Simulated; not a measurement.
Ac VII, configuration [Hg] 6p3.

Method: scalar-relativistic Kohn-Sham, PBE, spin-unpolarised, spherical densities, point nucleus; computed with a radial shooting solver on a logarithmic mesh with Libxc functionals.

Energy parts (Ry):
total: -51392.3310
kinetic: 59719.8945
electron-nucleus: -129096.9490
Hartree: 18870.1496
exchange-correlation: -885.4261

Orbitals (lengths in bohr, moments of r in powers of bohr; <r^-3> diverges for s and p1/2; r(max) is where P^2 peaks):
orbital,occ.,eigenvalue (Ry),<r^-3>,<1/r>,r(max)
1s,2,-7878.322,-,116.0,0.008602
2s,2,-1458.267,-,27.31,0.05075
2p,6,-1224.701,41340,23.16,0.04303
3s,2,-367.2077,-,10.09,0.1434
3p,6,-301.8303,9899,8.909,0.1455
3d,10,-242.3764,1131,8.297,0.1188
4s,2,-94.79733,-,4.386,0.3202
4p,6,-73.42245,2554,3.885,0.3408
4d,10,-50.97850,263.9,3.507,0.3445
4f,14,-26.83383,57.73,3.155,0.3020
5s,2,-23.99296,-,1.946,0.6734
5p,6,-17.53433,574.2,1.683,0.7480
5d,10,-10.51279,47.36,1.383,0.8546
6s,2,-7.32667,-,0.8623,1.431
6p,3,-5.60797,115.5,0.7264,1.664

The highest occupied level is 6p at -76.300 eV. Summed over all electrons, <r^2> = 37.13 bohr^2, which gives a Langevin (diamagnetic) susceptibility term of -29.4 x 10^-6 cm^3/mol. The density falls to 0.001 e/bohr^3 at r = 3.24 bohr.

Cost: the run behind this took 0.18 s on one thread (processor not recorded).
